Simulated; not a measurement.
Calculated with an electronic-structure code (gas phase, PBE0-D4/def2-TZVP geometries, no zero-point term in ΔE). CBS: MP2 limit from def2 TZ/QZ plus the TZ coupled-cluster correction, frozen cores. DFT in def2-TZVPP. B3LYP here is the variant with VWN-RPA as its local correlation; programs differ in this. def2 core potentials past Kr. For Br, Sn outer-core shells are correlated without core-valence functions, which leaves a few kJ/mol of doubt a bond. Scalar relativity is left out up to krypton. Each species was taken in one conformer, which may not be the lowest.

Reaction (redistribution): `[NH2][Al]([F])[Br]` + `C[S][SnH]([CH3])[F]` → `C[S][Al]([NH2])[F]` + `[CH3][SnH]([F])[Br]`

Question: Is it downhill or uphill in electronic energy at CCSD(T)/CBS, and by how much? (An estimate is asked.)

Answer: the program gave: Uphill: ΔE = +12.6 kJ/mol.

Question: What do these levels give: r2SCAN-D4, B3LYP-D4, ωB97X-V, ωB97M-V, B2PLYP, PBE, r2SCAN, PBE0, SCS-MP2/def2-TZVPP, CCSD(T)/def2-TZVPP, MP2/CBS(def2), CCSD/CBS(def2)? (An estimate is asked.)

Answer: Computed: r2SCAN-D4 9.7, B3LYP-D4 9.8, ωB97X-V 9.5, ωB97M-V 10.7, B2PLYP 10.3, PBE 7.4, r2SCAN 9.1, PBE0 7.8, SCS-MP2/def2-TZVPP 15.0, CCSD(T)/def2-TZVPP 14.5, MP2/CBS(def2) 15.2, CCSD/CBS(def2) 11.9 kJ/mol.

Largest T1 diagnostic among the species: 0.012.

In def2-TZVPP, CCSD(T) changes the Hartree–Fock value by +7.9 kJ/mol (the triples alone add +0.7 kJ/mol) and MP2 changes it by +10.5 kJ/mol.

Wall-clock times of runs on species here (6 to 12 atoms): PBE0-D4/def2-TZVPP single point (4 runs), 2.7 to 4.7 s each on 2 to 4 threads, plus one NVIDIA H100 GPU for one of the runs; PBE0-D4/def2-TZVP vibrational analysis (3 runs), 84 s to 2.8 min each on 2 to 4 threads, plus one NVIDIA H100 GPU for one of the runs. They ran on AMD EPYC 7R13 or Arm Neoverse V2 (where recorded). Some hosts and some GPUs were shared, and the program was a development build.
